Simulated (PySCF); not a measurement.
## `CB(C)C1=C/C=C\C=C/C=C\1`, C10H13B

Molfile (atoms numbered from 1):
```
C10H13B
     RDKit          3D

 24 24  0  0  0  0  0  0  0  0999 V2000
   -2.4248    1.9150   -0.2690 C   0  0  0  0  0  0  0  0  0  0  0  0
   -1.7497    0.5515    0.1361 B   0  0  0  0  0  0  0  0  0  0  0  0
   -2.6663   -0.7213    0.2863 C   0  0  0  0  0  0  0  0  0  0  0  0
   -0.2068    0.4066    0.4094 C   0  0  0  0  0  0  0  0  0  0  0  0
    0.6143    1.4696    0.2387 C   0  0  0  0  0  0  0  0  0  0  0  0
    2.0678    1.5333    0.4016 C   0  0  0  0  0  0  0  0  0  0  0  0
    2.9791    0.7601   -0.2155 C   0  0  0  0  0  0  0  0  0  0  0  0
    2.7309   -0.3504   -1.1393 C   0  0  0  0  0  0  0  0  0  0  0  0
    1.9505   -1.4216   -0.9168 C   0  0  0  0  0  0  0  0  0  0  0  0
    1.1936   -1.7029    0.3078 C   0  0  0  0  0  0  0  0  0  0  0  0
    0.2949   -0.9004    0.8953 C   0  0  0  0  0  0  0  0  0  0  0  0
   -1.8036    2.8201   -0.2180 H   0  0  0  0  0  0  0  0  0  0  0  0
   -3.3277    2.0785    0.3449 H   0  0  0  0  0  0  0  0  0  0  0  0
   -2.7980    1.8198   -1.3052 H   0  0  0  0  0  0  0  0  0  0  0  0
   -3.6566   -0.6240   -0.1831 H   0  0  0  0  0  0  0  0  0  0  0  0
   -2.8401   -0.8716    1.3703 H   0  0  0  0  0  0  0  0  0  0  0  0
   -2.1816   -1.6462   -0.0644 H   0  0  0  0  0  0  0  0  0  0  0  0
    0.1515    2.4290   -0.0257 H   0  0  0  0  0  0  0  0  0  0  0  0
    2.4410    2.3841    0.9854 H   0  0  0  0  0  0  0  0  0  0  0  0
    4.0345    1.0309   -0.0844 H   0  0  0  0  0  0  0  0  0  0  0  0
    3.3156   -0.3299   -2.0673 H   0  0  0  0  0  0  0  0  0  0  0  0
    1.9472   -2.2115   -1.6783 H   0  0  0  0  0  0  0  0  0  0  0  0
    1.3627   -2.6932    0.7499 H   0  0  0  0  0  0  0  0  0  0  0  0
   -0.2051   -1.2865    1.7929 H   0  0  0  0  0  0  0  0  0  0  0  0
  1  2  1  0
  2  3  1  0
  2  4  1  0
  4  5  2  0
  5  6  1  0
  6  7  2  0
  7  8  1  0
  8  9  2  0
  9 10  1  0
 10 11  2  0
 11  4  1  0
  1 12  1  0
  1 13  1  0
  1 14  1  0
  3 15  1  0
  3 16  1  0
  3 17  1  0
  5 18  1  0
  6 19  1  0
  7 20  1  0
  8 21  1  0
  9 22  1  0
 10 23  1  0
 11 24  1  0
M  END
```

Method used: quadratic response CAM-B3LYP/def2-SVPD first hyperpolarisability, Taylor convention, gas phase (PySCF). Geometry: PBE0-D3(BJ)/def2-SVP.

Problem. What is the first hyperpolarisability, and how does it disperse?

Solution. In au, Taylor convention; the vector part is βᵢ = ⅓ Σⱼ (βᵢⱼⱼ + βⱼᵢⱼ + βⱼⱼᵢ); β∥ is 3/5 of the vector part along the dipole, the dipole points from − to +:
```
                   process  λ (nm)  β vector norm     β∥  β HRS  depolarisation ratio
           static β(0;0,0)       ∞          407.1  222.8  183.8                  3.91
second harmonic β(−2ω;ω,ω)    1907          454.6  248.7  204.0                  3.97
         Pockels β(−ω;ω,0)    1907          421.9  230.9      –                     –
second harmonic β(−2ω;ω,ω)    1064          605.1  330.0  267.6                  4.14
         Pockels β(−ω;ω,0)    1064          458.3  250.7      –                     –
```

Problem. Which lowest excitations, dipole and polarisabilities go with it?

Solution. S1 3.62 eV (f = 0.014); S2 5.01 eV (f = 0.008); S3 5.34 eV (f = 0.180); dipole 0.49 D; isotropic α 132.6 au static, 133.1 au at 1907 nm, 134.4 au at 1064 nm, 134.8 au at 953.5 nm, 140.4 au at 532 nm.

The PySCF run behind this (24 atoms in its input) took 2 min of wall time on one thread of Arm Neoverse V2, with a peak memory of 1.6 GiB. The host was shared with other jobs.
